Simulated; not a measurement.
# Molecular dynamics, step by step

C$_{3}$H$_{11}$NO$_{2}$Si, closed shell, BHLYP-D4/6-31G. Settings (timestep in fs, temperature in K, friction in 1/fs; T counts 54 degrees of freedom, while the starting velocities carry no drift of the centre of mass, so T starts below the set value):

```yaml
hamiltonian: {xc: {name: BHLYP}, dispersion: d4}
md: {n_steps: 80, timestep: 0.5, temperature: 300, ensemble: nvt_langevin, seed: 281, friction: 0.05, initial_velocities: maxwell_boltzmann}
```

Start, the saddle point found with PBE0-D4 in triple zeta (not stationary at another level):

```tsv
atom	x (Å)	y (Å)	z (Å)
Si1	0.7679	-0.8515	0.3744
N2	-0.3268	0.5596	-0.2016
C3	-1.7141	0.2275	-0.4849
C4	0.2173	1.5885	-1.0719
C5	0.4782	-0.3994	2.0592
H6	-0.1233	0.7011	1.0037
O7	2.2496	-0.5005	-0.2348
O8	0.1923	-2.1811	-0.4198
H9	-2.3247	1.1345	-0.5049
H10	-1.8118	-0.2907	-1.4435
H11	-2.1006	-0.4283	0.2978
H12	0.2739	1.2415	-2.1091
H13	-0.4127	2.4820	-1.0388
H14	1.2234	1.8497	-0.7445
H15	1.3130	-0.3205	2.7504
H16	-0.4119	-0.8060	2.5421
H17	2.5619	-1.0919	-0.9208
H18	-0.0516	-2.9143	0.1468
```

```csv
step,time (fs),potential energy less the start (meV),kinetic energy (meV),T (K)
0,0.00,0.0,659.2,283
5,2.50,157.8,462.2,199
10,5.00,67.8,645.9,278
15,7.50,15.1,781.3,336
20,10.00,-17.8,889.6,382
25,12.50,11.9,864.6,372
30,15.00,65.8,872.6,375
35,17.50,30.1,828.4,356
40,20.00,62.9,614.9,264
45,22.50,-80.2,698.8,300
50,25.00,-246.1,823.2,354
55,27.50,-243.0,796.3,342
60,30.00,-84.6,452.2,194
65,32.50,-182.9,534.3,230
70,35.00,-361.2,727.7,313
75,37.50,-258.9,666.6,287
80,40.00,-221.5,660.8,284
```

Step 55, positions (Å) and forces (eV/Å):

```
atom       x       y       z      Fx      Fy      Fz
 Si1   0.798  -0.885   0.454  -0.125  -0.393   0.746
  N2  -0.365   0.625  -0.275   0.938  -0.664  -0.104
  C3  -1.721   0.183  -0.611  -0.367  -0.437  -0.414
  C4   0.173   1.619  -1.186  -0.505   0.782  -0.366
  C5   0.461  -0.431   2.154   0.583  -0.735  -0.961
  H6  -0.296   0.955   0.677  -0.638   0.415   0.846
  O7   2.302  -0.554  -0.273  -0.903   0.685  -0.199
  O8   0.007  -2.204  -0.304   0.142  -0.300  -0.416
  H9  -2.341   1.043  -0.928   0.145  -0.640   0.706
 H10  -1.649  -0.507  -1.432   0.121  -0.017  -0.566
 H11  -2.123  -0.463   0.177  -0.061   0.944   0.102
 H12   0.021   1.308  -2.197   0.295  -0.332  -0.542
 H13  -0.357   2.559  -1.081  -0.331   0.100   0.123
 H14   1.195   1.845  -0.989   0.722  -0.378   0.061
 H15   1.350  -0.058   2.618   0.282   0.385   0.559
 H16  -0.070  -1.150   2.752  -0.268   0.031   0.157
 H17   3.098  -1.012  -0.496   0.131  -0.300   0.065
 H18   0.291  -3.128  -0.389  -0.162   0.852   0.203
```

Last step (80):

```
18
angstrom
Si 0.8104 -0.9291 0.4977
N -0.3279 0.6445 -0.2712
C -1.7083 0.1713 -0.6690
C 0.1574 1.6877 -1.2679
C 0.4509 -0.5070 2.1656
H -0.4175 1.0419 0.7011
O 2.2470 -0.5055 -0.3162
O -0.0451 -2.2600 -0.2796
H -2.2600 1.0510 -0.9108
H -1.5895 -0.5159 -1.4524
H -2.2052 -0.2402 0.1997
H 0.1144 1.1740 -2.2410
H -0.4062 2.6247 -1.1883
H 1.2477 1.8167 -1.1430
H 1.1270 -0.0467 2.8670
H -0.2388 -1.1889 2.6190
H 2.9611 -1.1273 -0.4238
H 0.4419 -3.0712 -0.4801
```

Time: 4.7 min of wall clock on 2 CPU threads of an AMD EPYC 7R13; the host was shared. Peak host memory: 0.88 GiB.
